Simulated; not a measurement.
Ligand exchange: C2H3BrO + Cd(CH3)(OH) → C2H4O2 + Cd(CH3)Br

Gas-phase species: C2H3BrO (acetyl bromide) `CC(=O)Br`, singlet; Cd(CH3)(OH), singlet; C2H4O2 (acetic acid) `CC(=O)O`, singlet; Cd(CH3)Br, singlet. The partners trade Br for OH: C–Br and Cd–OH bonds give way to C–OH and Cd–Br.

Shapes, held fixed at every level: PBE0-D4/def2-TZVP. Flexible molecules stand in one conformer, not always the lowest. Programs: an electronic-structure code. Electronic energies: no zero-point or thermal term.

(1) Estimate ΔE of this reaction.

Answers

(1) The highest level, CCSD(T)/def2-TZVPP, gives ΔE = -177.7 kJ/mol; the levels span -263.1 to -177.7. The column of differences is taken from that level and isn't an error. No measured value is set beside it here. For atoms past krypton def2 sets carry core potentials with scalar relativity. Relativity is left out for Br. Outer-core shells of Br, Cd are correlated, in sets that cover them unevenly. CCSD(T)/def2-TZVPP lies outside the range of the other correlated levels here, so it shouldn't be taken on trust.

```json
{"level": "HF/def2-SVP", "kind": "Hartree–Fock", "ΔE (kJ/mol)": "-263.1", "less CCSD(T)/def2-TZVPP": "-85.4"}
{"level": "r2SCAN0-D4/def2-TZVPP", "kind": "global hybrid", "ΔE (kJ/mol)": "-195.0", "less CCSD(T)/def2-TZVPP": "-17.3"}
{"level": "wB97M-V/def2-TZVPP", "kind": "range-separated hybrid", "ΔE (kJ/mol)": "-189.2", "less CCSD(T)/def2-TZVPP": "-11.5"}
{"level": "wB97X-V/def2-TZVPP", "kind": "range-separated hybrid", "ΔE (kJ/mol)": "-190.5", "less CCSD(T)/def2-TZVPP": "-12.8"}
{"level": "CCSD(T)/def2-SVP", "kind": "coupled cluster or CI", "ΔE (kJ/mol)": "-210.6", "less CCSD(T)/def2-TZVPP": "-32.9"}
{"level": "CCSD/def2-SVP", "kind": "coupled cluster or CI", "ΔE (kJ/mol)": "-218.1", "less CCSD(T)/def2-TZVPP": "-40.4"}
{"level": "CCSD/def2-TZVPP", "kind": "coupled cluster or CI", "ΔE (kJ/mol)": "-187.4", "less CCSD(T)/def2-TZVPP": "-9.7"}
{"level": "CCSD(T)/def2-TZVPP", "kind": "coupled cluster or CI", "ΔE (kJ/mol)": "-177.7", "less CCSD(T)/def2-TZVPP": "0.0"}
```

Wall times with 6 to 8 atoms in the input: r2SCAN0-D4/def2-TZVPP single point (4 runs), 1.8 to 2.5 s each; CCSD(T)/def2-SVP single point (4 runs), 1.3 to 3.7 s each; wB97X-V/def2-TZVPP single point (4 runs), 2.8 to 3.9 s each; wB97M-V/def2-TZVPP single point (4 runs), 3.6 to 5.5 s each; CCSD(T)/def2-TZVPP single point (4 runs), 15 to 56 s each; PBE0-D4/def2-TZVP vibrational analysis (3 runs), 34 to 48 s each. They ran on 2 to 4 threads of Arm Neoverse V2 or Intel Xeon Platinum 8375C (where recorded). The times give a sense of scale, and aren't a controlled comparison. Some hosts were shared with other jobs. The program was a development build.
